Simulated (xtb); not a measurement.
H$_{2}$MoO$_{4}$, charge -1, doublet, geometry from GFN2-xTB (such geometries of metal compounds can be far from the true shape) (the multiplicity is a formal guess).

Input for xtb:
```
$ xtb mol.xyz --gfn 1 --chrg -1 --uhf 1 --grad --json

# file mol.xyz
7

Mo     0.15149038     0.00251158     0.01859891
O      1.26724167    -0.16632926    -1.20631608
O      0.93177013     0.20278703     1.47629510
O     -1.24429305    -0.98285415    -0.93786295
H     -0.91723910    -1.36587719    -1.75472871
O     -1.46557986     0.93792672     0.60516404
H     -1.35846784     1.32814787     1.47533361
```

Problem. What partial charges in atom order does GFN1-xTB (xtb) give?

Solution. Mo1 1.50, O2 -0.79, O3 -0.79, O4 -0.76, H5 0.30, O6 -0.76, H7 0.30

Problem. Estimate the total energy that GFN1-xTB returns for this input.

Solution. -22.2911 Eh
